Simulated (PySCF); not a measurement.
Input and output

Y(CH3)3 (singlet). PySCF 2.14.0, RKS BP86, Y def2-SVP with ECP28, C def2-SVP, H def2-SVP; non-relativistic Hamiltonian with scalar-relativistic core potentials where named; density fitting; no spin-orbit coupling. Purpose: level BP86.

```python
mol = gto.M(atom='''
Y      0.00000     0.00000    -0.68815
C      2.22274    -0.00889     0.04232
H      2.95437     0.35830    -0.70530
H      2.33603     0.65434     0.92247
H      2.57216    -1.01118     0.35715
C     -1.10367     1.92939     0.04232
H     -1.78748     2.37941    -0.70530
H     -1.73469     1.69589     0.92247
H     -0.41037     2.73314     0.35715
C     -1.11906    -1.92050     0.04232
H     -1.16689    -2.73771    -0.70530
H     -0.60134    -2.35023     0.92247
H     -2.16178    -1.72197     0.35715''',
    basis={'Y': 'def2-SVP', 'C': 'def2-SVP', 'H': 'def2-SVP'},
    ecp={'Y': 'def2-SVP'},
    charge=0, spin=0)
mf = dft.RKS(mol, xc='B88,P86')
mf.grids.atom_grid = (75, 302)
mf = mf.density_fit()  # fitting sets: Y def2-universal-JKFIT, C def2-universal-JKFIT, H def2-universal-JKFIT
mf.conv_tol = 1e-08; mf.max_cycle = 55
mf.kernel(dm0)  # dm0: converged density of the relaxed state
mf.nuc_grad_method().kernel()
```

Run from Python with OMP_NUM_THREADS=2; the lines above give its settings. Where DIIS fails, smearing, a level shift and second-order steps follow.
It took 12 s on 2 threads of AMD EPYC 7R43 64-Core Processor (Zen 3), with other jobs on the host, from an already converged density.

Problem. Where do the frontier levels lie, over both spins?

Solution. HOMO -5.06 eV, LUMO -2.26 eV. 

Problem. What does the SCF print?

Solution. 
```
init E= -157.97193164802
cycle= 1 E= -157.97375839662  delta_E= -0.00183  |g|= 0.0512  |ddm|= 0.27
cycle= 2 E= -157.971776557178  delta_E= 0.00198  |g|= 0.091  |ddm|= 0.246
cycle= 3 E= -157.974749908816  delta_E= -0.00297  |g|= 0.0104  |ddm|= 0.146
cycle= 4 E= -157.974781743824  delta_E= -3.18e-05  |g|= 0.000988  |ddm|= 0.0166
cycle= 5 E= -157.974782012857  delta_E= -2.69e-07  |g|= 0.000243  |ddm|= 0.00137
cycle= 6 E= -157.974782027817  delta_E= -1.5e-08  |g|= 5.49e-05  |ddm|= 0.000352
cycle= 7 E= -157.974782028729  delta_E= -9.12e-10  |g|= 1.29e-05  |ddm|= 8.29e-05
Extra cycle  E= -157.97478202865  delta_E= 7.88e-11  |g|= 2.09e-05  |ddm|= 4.3e-05
converged SCF energy = -157.97478202865
```

Problem. What are the Mulliken charges and spins?

Solution. 
```tsv
atom	charge (e)	spin (e)
Y1	0.959	0.000
C2	-0.468	0.000
H3	0.040	0.000
H4	0.055	0.000
H5	0.053	0.000
C6	-0.468	0.000
H7	0.040	0.000
H8	0.055	0.000
H9	0.053	0.000
C10	-0.468	0.000
H11	0.040	0.000
H12	0.055	0.000
H13	0.053	0.000
```

Problem. What forces act on the atoms (eV/Å)?

Solution. 
```
Y    0.00  0.00 -0.24
C   -0.22 -0.02 -0.02
H    0.16  0.10 -0.21
H    0.03  0.17  0.23
H    0.08 -0.26  0.08
C    0.12 -0.18 -0.02
H   -0.17  0.09 -0.21
H   -0.17 -0.06  0.23
H    0.18  0.19  0.08
C    0.09  0.20 -0.02
H    0.00 -0.19 -0.21
H    0.13 -0.12  0.23
H   -0.26  0.06  0.08
```
Forces carry noise of the integration grid, about 0.01 to 0.03 eV/Å.

The geometry was relaxed with PBE0 (Y def2-SVP with ECP28, C def2-SVP, H def2-SVP).
